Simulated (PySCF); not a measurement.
An unknown is described by computed data only.

Elements present: C, H, O, S and Si. Monoisotopic mass: 166.0304 u.

- Dipole: 0.98 D [PBE0/pcSseg-1]
- 13C NMR: chemical shifts (computed TMS as zero) by class: 12.9 (1 C), 9.2 (1 C), 8.7 (1 C), -8.9 (1 C) ppm [GIAO PBE0/pcSseg-1]
- Rotational structure: rotational constants A, B, C: 3.195, 0.458, 0.421 GHz [GFN2-xTB]
- NMR, other nuclei: isotropic shieldings of nuclei other than C and H, by class: 300 (1 O), 342 (1 Si), 389 (1 Si), 640 (1 S) ppm [GIAO PBE0/pcSseg-1]
- 1H NMR: chemical shifts (computed TMS as zero) by class: 5.10 (1 H), 4.46 (1 H), 4.09 (1 H), 2.13 (1 H), 1.81 (1 H), 1.18 (3 H), 0.84 (1 H), 0.79 (1 H), 0.73 (1 H), 0.29 (3 H) ppm [GIAO PBE0/pcSseg-1]

The electronic properties come from PySCF, for the isolated species, density fitting. Levels stand in brackets. Geometry: GFN2-xTB, one conformer, isolated molecule. Each NMR value is the plain mean over a class of atoms that symmetry, rotation or inversion makes alike.

Question: Which formula fits the mass and the elements?

Answer: C4H14OSSi2 (calculated 166.0304). No other formula that holds each of these elements comes within 0.0003 u with a fitting electron parity and a possible valence count.

Question: Give a SMILES that accounts for the data.

Answer: Numbering: `[CH3:1][CH2:2][Si@@H:3]([OH:4])[S:5][CH2:6][SiH2:7][CH3:8]`. Its formula, C4H14OSSi2, gives 0 degrees of unsaturation, so no ring and no π bond. 4 carbons fall into 4 classes; from least to most shielded: sp3 carbon bound to silicon [C2] (12.9 ppm), methyl carbon [C1] (9.2 ppm), sp3 carbon bound to sulfur [C6] (8.7 ppm), Si-methyl carbon [C8] (-8.9 ppm). Hydrogen classes from least to most shielded: 1 H on an oxygen-bound silicon, Si3 (5.10 ppm), 1 H on an SiH2 silicon, Si7 (4.46 ppm), 1 H on an SiH2 silicon, Si7 (4.09 ppm), 1 H on an sp3 carbon bound to sulfur, C6 (2.13 ppm), 1 H on an sp3 carbon bound to sulfur, C6 (1.81 ppm), 3 H on a methyl carbon, C1 (1.18 ppm), 1 H on a silanol oxygen, O4 (0.84 ppm), 1 H on an sp3 carbon bound to silicon, C2 (0.79 ppm), 1 H on an sp3 carbon bound to silicon, C2 (0.73 ppm), 3 H on an Si-methyl carbon, C8 (0.29 ppm, a mean of values up to 0.7 ppm apart in this geometry). The other shieldings belong to: 300 ppm, silanol oxygen [O4]; 342 ppm, oxygen-bound silicon [Si3]; 389 ppm, SiH2 silicon [Si7]; 640 ppm, sulfur bonded to C and Si [S5]. The optimised geometry has point group C1 and is an asymmetric top. Structure: `CC[Si@@H](O)SC[SiH2]C`. Computed isomers that give other values at the same levels: `CC(C)C[Si@@H](O)[SiH2]S` (13C chemical shifts (computed TMS as zero) by class: 33.3 (1 C), 30.2 (1 C), 29.1 (1 C), 27.6 (1 C) ppm); `CCCC[Si@@H](O)[SiH2]S` (13C chemical shifts (computed TMS as zero) by class: 32.6 (1 C), 27.4 (1 C), 23.9 (1 C), 17.1 (1 C) ppm); `CC(C)[C@@H]([SiH3])O[SiH2]S` (13C chemical shifts (computed TMS as zero) by class: 74.7 (1 C), 37.7 (1 C), 21.5 (1 C), 19.7 (1 C) ppm). The assignments are read from this structure; whether some other isomer fits the data as well wasn't checked. The mirror image fits equally.

Time and hardware: 4 timed runs behind this (PBE0/pcSseg-1 NMR shielding; inputs of 22 atoms) took 69 to 98 s of wall time each, on one thread of Arm Neoverse N1 or Arm Neoverse V1. The hosts were shared with other jobs.
